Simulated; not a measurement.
Two structures of CH₅ClOSi, closed shell, reached by relaxing down either side of one saddle point (PBE0-D4/def2-TZVP). Energies are electronic, without zero-point energy. Basis: def2-TZVPP and def2-QZVPP; cores frozen in the correlated methods. Extrapolation: Hartree–Fock as exp(−7.88 √X), correlation as X^−2.97. First:

Si1  (-0.575, 1.175, 0.139)
O2  (0.488, 0.203, -0.615)
C3  (0.780, -1.121, -0.217)
H4  (-0.562, 2.460, -0.583)
H5  (-0.252, 1.310, 1.579)
Cl6  (-2.477, 0.394, 0.057)
H7  (1.635, -1.466, -0.798)
H8  (1.034, -1.173, 0.847)
H9  (-0.070, -1.782, -0.410)
(Å)

Second:

Si1  (-1.111, 1.564, 0.357)
O2  (0.289, 0.509, -0.612)
C3  (0.711, -0.798, -0.184)
H4  (1.038, 1.072, -0.836)
H5  (-0.676, 0.859, 1.643)
Cl6  (-2.627, 0.143, -0.118)
H7  (1.298, -1.263, -0.977)
H8  (1.282, -0.726, 0.742)
H9  (-0.204, -1.360, -0.016)
(Å)

Task: Which bonds change from the first to the second?

Result: CH₅ClOSi ([CH3][O][SiH2][Cl]) → SiHCl ([SiH][Cl]) + CH₄O ([CH3][OH]) (still joined by a long Si–O bond); bonds formed: O2–H4; bonds broken: Si1–H4; bonds weakened to dative contacts: Si1–O2.

Task: Give the saddle point's structure and its height above each. (Judge from chemistry; the value comes from the calculation.)

Result: Computed: 334.6 kJ/mol above the first and 108.2 kJ/mol above the second (CCSD(T) at an estimated basis limit (MP2 extrapolated from triple and quadruple zeta, plus CCSD(T) − MP2 in triple zeta)).
Si1  (-0.914, 1.299, 0.263)
O2  (0.112, 0.156, -0.732)
C3  (0.880, -0.897, -0.149)
H4  (0.446, 1.365, -0.659)
H5  (-0.859, 0.628, 1.605)
Cl6  (-2.871, 0.953, -0.321)
H7  (1.419, -1.416, -0.941)
H8  (1.592, -0.505, 0.581)
H9  (0.195, -1.584, 0.353)
(Å)

T1 diagnostic: at most 0.014. The restricted Hartree–Fock reference is unstable towards an unrestricted one at one or more of these structures.

Losses and insertions of silylenes and their heavier kin drive the gas-phase chemistry of silicon and germanium vapour deposition.

Labels in which every atom is bracketed show which atoms are joined, not bond orders.

For scale, one of the runs: CCSD(T)/def2-TZVPP, 216 basis functions, launched by `dft run in.yaml --threads 4 --pin off --events-out ev --progress --plain --max-ram 9574MiB`. Hardware: 4 CPU threads of an Arm Neoverse V2, shared host. Wall time 42 s; peak host memory 3.1 GiB.
